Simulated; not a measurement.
Consider the cleavage of the Sn–Si bond: `F[SiH2][SnH]1[CH2][S]1` + NH₃ → `[NH2][SnH]1[CH2][S]1` + `F[SiH3]`.

Gas-phase electronic energies from the program, PBE0-D4/def2-TZVP geometries. CCSD(T)/CBS adds triple-zeta CCSD(T) − MP2 to the extrapolated MP2 energy (def2 sets, frozen cores). This one scheme is used for every species. def2 core potentials past Kr. For Sn outer-core shells are correlated without core-valence functions, which leaves a few kJ/mol of doubt a bond. One conformer a species, not always the lowest.

```json
{"level": "CCSD(T)/def2-TZVPP", "ΔE (eV)": "0.36"}
{"level": "HF/def2-QZVPP", "ΔE (eV)": "0.20"}
```

Problem. What does CCSD(T)/CBS give? (An estimate is asked.)

Solution. Computed: +0.40 eV. The listed levels differ from it by -0.04, -0.20 eV.

Largest T1 diagnostic among the species: 0.014.

The D4 term adds +0.04 eV with B3LYP and +0.03 eV with PBE0; it sums over pairs of atoms, weighted by their polarisabilities, and B3LYP, whose exchange is more repulsive, gets the larger term. In def2-TZVPP, CCSD(T) changes the Hartree–Fock value by +0.15 eV (the triples alone add +0.02 eV) and MP2 changes it by +0.17 eV.

B3LYP here is the variant with VWN-RPA as its local correlation; programs differ in this.

CCSD(T)/CBS has its own doubt, a few kJ/mol and more with outer-core shells, so smaller differences from it don't rank the levels.

Wall-clock times of runs on species here (4 to 10 atoms): PBE0-D4/def2-TZVPP single point (4 runs), 0.46 to 3.2 s each; CCSD(T)/def2-TZVPP single point (4 runs), 1.4 s to 2.7 min each. They ran on 2 to 4 threads of AMD EPYC 7R13 or Arm Neoverse V1 (where recorded). Some hosts were shared, so the times are rough. The program was a development build.
